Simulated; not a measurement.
Spin states of CoH3, started trigonal planar. Each multiplicity (1, 3, 5) was relaxed separately from this start (or a copy with other small noise):

```xyz
4

Co    -0.0149    -0.0033    -0.0009
H      1.5900    -0.0333     0.0084
H     -0.7633     1.3683     0.0067
H     -0.8118    -1.3316    -0.0142
```

Charge 0. Energies are electronic, without zero-point terms. Only these multiplicities were tried. The multiplicity alone is fixed; the spatial state is the one that the search reached.

Results with r2SCANh/def2-TZVP (unrestricted):

```json
[
 {"state": "broken-symmetry M_S = 0 state", "ΔE (kcal/mol)": "20.1", "<S²>": "1.01", "point group": "C2v", "bonding": "formed H–H, centre T-shaped, with a short H···H contact of 0.83 Å (bonds: 3 Co–H, 1 H–H); an H2 unit (H–H 0.83 Å) sits side-on at Co", "Hessian": "minimum"},
 {"state": "triplet", "ΔE (kcal/mol)": "0.0", "<S²>": "2.03", "point group": "C2v", "bonding": "formed H–H, centre T-shaped, with a short H···H contact of 0.83 Å (bonds: 3 Co–H, 1 H–H); an H2 unit (H–H 0.83 Å) sits side-on at Co", "Hessian": "minimum"},
 {"state": "quintet", "ΔE (kcal/mol)": "39.6", "<S²>": "6.01", "point group": "C3v", "bonding": "same bonds, pyramidal, angles summing to 353°", "Hessian": "minimum"}
]
```

- broken-symmetry M_S = 0 state: distances Co1–H2 1.539 Å, Co1–H3 1.646 Å, Co1–H4 1.646 Å; angles at Co1 29, 165, 165°.
- triplet: distances Co1–H2 1.559 Å, Co1–H3 1.657 Å, Co1–H4 1.657 Å; angles at Co1 29, 166, 166°.
- quintet: distances Co1–H2 1.592 Å, Co1–H3 1.592 Å, Co1–H4 1.592 Å; angles at Co1 118, 118, 118°.

broken-symmetry M_S = 0 state: With <S²> = 1.01, this M_S = 0 solution mixes singlet and triplet and is not a pure singlet.
